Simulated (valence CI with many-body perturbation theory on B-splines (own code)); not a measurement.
Energy levels of Hs27+

Method: relativistic CI+MBPT: three valence electrons over a frozen Dirac-Fock core [Xe] 4f14 5d10, a basis of 8 s, 8 p, 9 d, 9 f, 6 g, 3 h, 2 i functions for each j, with the one-electron correlation potential Σ1, the two-electron term Σ2, the three-electron term Σ3, Breit, model QED; selected CI, second order for the rest (own B-spline code, finite nucleus).

No measured spectrum was set against this ion. As an estimate, large intervals hold to a few tenths of a per cent, small ones and those within an open d or f shell to about a per cent. Core correlation moves these levels by up to 10000 cm⁻¹, and in measured spectra 5 to 20 % of such shifts remained as error; rates that hang on mixing are uncertain with them. The start configuration was taken from a lighter ion of the sequence.

Levels 1 to 45 of 63, with energies above the lowest level, (5f5/2^3) J=9/2. "Leading %" is the weight of the configuration and term that name the level; weights of strongly mixed levels are sums over their largest components and can fall short. In the jj column 3d3/2^4 stands for four electrons in 3d with j = 3/2. Lifetimes count E1, E2, E3, M1 and M2 decay at the calculated energies, and are blank where another channel may lead or the interval is too uncertain; long ones can be off by a factor of two.

```tsv
No.	Configuration	Term	J	E (cm⁻¹)	Leading %	Lifetime	Leading jj
1	5f3	4I°	9/2	0.0	64		5f5/2^3 (96 %)
2	5f2.6s	4H	7/2	21858	85	6.13 ms	5f5/2^2 6s (98 %)
3	5f3	2D°	3/2	23978	41		5f5/2^3 (96 %)
4	5f2.6s	4H	9/2	30582	49	905 μs	5f5/2^2 6s (96 %)
5	5f2.6s	4F	3/2	36837	76	2.82 ms	5f5/2^2 6s (94 %)
6	5f3	4G°	5/2	38042	43	261 ms	5f5/2^3 (89 %)
7	5f2.6s	4F	5/2	43464	48	375 μs	5f5/2^2 6s (94 %)
8	5f3	4I°	11/2	45598	88	336 μs	5f5/2^2 5f7/2 (98 %)
9	5f3	2G°	9/2	59527	35	399 μs	5f5/2^2 5f7/2 (95 %)
10	5f3	2K°	13/2	66972	46	5.06 ms	5f5/2^2 5f7/2 (87 %)
11	5f3	4F°	5/2	67320	66	325 μs	5f5/2^2 5f7/2 (96 %)
12	5f3	4S°	3/2	67787	40	562 μs	5f5/2^2 5f7/2 (98 %)
13	5f3	2G°	7/2	69632	52	1.28 ms	5f5/2^2 5f7/2 (98 %)
14	5f.6s2	2F°	5/2	71691	88	197 μs	5f5/2 6s^2 (88 %)
15	5f2.6s	4H	11/2	75399	87	271 μs	5f5/2 5f7/2 6s (98 %)
16	5f2.6s	4H	9/2	78505	46	292 μs	5f5/2 5f7/2 6s (97 %)
17	5f3	4G°	7/2	78915	60	323 μs	5f5/2^2 5f7/2 (94 %)
18	5f3	2K°	15/2	79715	43	44.7 ms	5f5/2^2 5f7/2 (90 %)
19	5f2.6s	4P	1/2	79837	68	262 μs	5f5/2^2 6s (90 %)
20	5f2.6s	4F	7/2	80601	84	77.2 μs	5f5/2 5f7/2 6s (99 %)
21	5f3	4D°	1/2	87678	61	157 μs	5f5/2^2 5f7/2 (99 %)
22	5f3	4D°	3/2	87886	44	101 μs	5f5/2^2 5f7/2 (93 %)
23	5f3	4D°	5/2	88072	40	372 μs	5f5/2^2 5f7/2 (93 %)
24	5f2.6s	2H	9/2	88225	51	19.8 μs	5f5/2 5f7/2 6s (98 %)
25	5f3	2H°	11/2	89149	41	293 μs	5f5/2^2 5f7/2 (94 %)
26	5f2.6s	4F	5/2	89431	49	46.2 μs	5f5/2 5f7/2 6s (94 %)
27	5f2.6s	2G	7/2	92729	44	12.5 μs	5f5/2 5f7/2 6s (96 %)
28	5f3	2H°	9/2	95576	31	129 μs	5f5/2^2 5f7/2 (78 %)
29	5f2.6s	4H	13/2	100920	58	376 μs	5f5/2 5f7/2 6s (78 %)
30	5f3	4I°	13/2	103620	54	203 μs	5f5/2 5f7/2^2 (89 %)
31	5f2.6s	4P	3/2	106500	62	29.8 μs	5f5/2 5f7/2 6s (95 %)
32	5f2.6s	4P	5/2	106520	49	46.7 μs	5f5/2 5f7/2 6s (99 %)
33	5f2.6s	2I	11/2	109920	65	61.9 μs	5f5/2 5f7/2 6s (95 %)
34	5f3	2H°	9/2	115380	40	71.8 μs	5f5/2 5f7/2^2 (95 %)
35	5f3	4F°	7/2	116780	34	62.8 μs	5f5/2 5f7/2^2 (58 %)
36	5f2.6s	2P	3/2	117130	37	5.23 μs	5f5/2 5f7/2 6s (92 %)
37	5f3	4I°	15/2	118580	52	440 μs	5f5/2 5f7/2^2 (78 %)
38	5f3	2H°	11/2	120200	69	224 μs	5f5/2 5f7/2^2 (91 %)
39	5f.6s2	2F°	7/2	120500	38	11.0 μs	5f5/2 5f7/2^2 (50 %)
40	5f3	4S°	3/2	122300	35	46.4 μs	5f5/2 5f7/2^2 (96 %)
41	5f2.6s	2P	1/2	126580	78	5.88 μs	5f5/2 5f7/2 6s (95 %)
42	5f3	2D°	5/2	130150	70	48.5 μs	5f5/2 5f7/2^2 (97 %)
43	5f3	2H°	9/2	132140	45	26.7 μs	5f5/2 5f7/2^2 (88 %)
44	5f3	4D°	7/2	134020	57	21.8 μs	5f5/2^2 5f7/2 (32 %)
45	5f3	2P°	1/2	136120	61	20.4 μs	5f5/2 5f7/2^2 (98 %)
```

Where two levels of one J and parity lie close, their mixing, g and order are uncertain.

The ionisation energy to 5f2 3H_4 of the next ion comes out as 693.41 eV. All 63 levels together are meant to be complete up to 185260 cm⁻¹.

A run of the calculation behind this took 2.9 min of wall time on one thread of Intel Xeon Platinum 8488C (Sapphire Rapids). The host was shared with other jobs.
